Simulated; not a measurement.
Task: Species: U63+. Configuration: [Ar] 3d10 4s1 (the NIST ground configuration). Method: scalar-relativistic Kohn-Sham, PBE, spin-polarised, spherical densities, finite nucleus; open shells are filled with parallel spins first (spin-orbit coupling, left out, can overturn this in heavy ions); Fermi nuclear charge, rms radius 5.8571 fm; computed with a radial shooting solver on a logarithmic mesh with Libxc functionals. Some entries of the table are withheld. Estimate them.

| orbital | occ. | eigenvalue (eV) | r(max) (bohr) | <r> (bohr) |
|---|---|---|---|---|
| 1s up | 1 | -119908.6 | 0.008130 | 0.01366 |
| 1s down | 1 | -119906.7 | 0.008131 | 0.01366 |
| 2s up | 1 | -25582.48 | 0.04826 | 0.05720 |
| 2s down | 1 | -25581.30 | 0.04826 | 0.05720 |
| 2p up | 3 | -21935.96 | 0.04119 | 0.05323 |
| 2p down | 3 | -21934.82 | 0.04119 | 0.05323 |
| 3s up | 1 | (1) | 0.1353 | 0.1451 |
| 3s down | 1 | (2) | 0.1353 | 0.1451 |
| 3p up | 3 | -8140.637 | 0.1375 | 0.1482 |
| 3p down | 3 | -8138.358 | 0.1375 | 0.1481 |
| 3d up | 5 | (3) | (4) | 0.1339 |
| 3d down | 5 | (5) | (6) | 0.1338 |
| 4s up | 1 | -4585.001 | 0.2828 | 0.2844 |
| 4s down | 0 | -4575.842 | 0.2828 | 0.2842 |

Result: 
(1) 3s up eigenvalue (eV): -9167.097
(2) 3s down eigenvalue (eV): -9164.974
(3) 3d up eigenvalue (eV): -7292.080
(4) 3d up r(max) (bohr): 0.1117
(5) 3d down eigenvalue (eV): -7290.123
(6) 3d down r(max) (bohr): 0.1117

Time and hardware: the calculation behind this needed 0.16 s on one thread (processor not recorded).
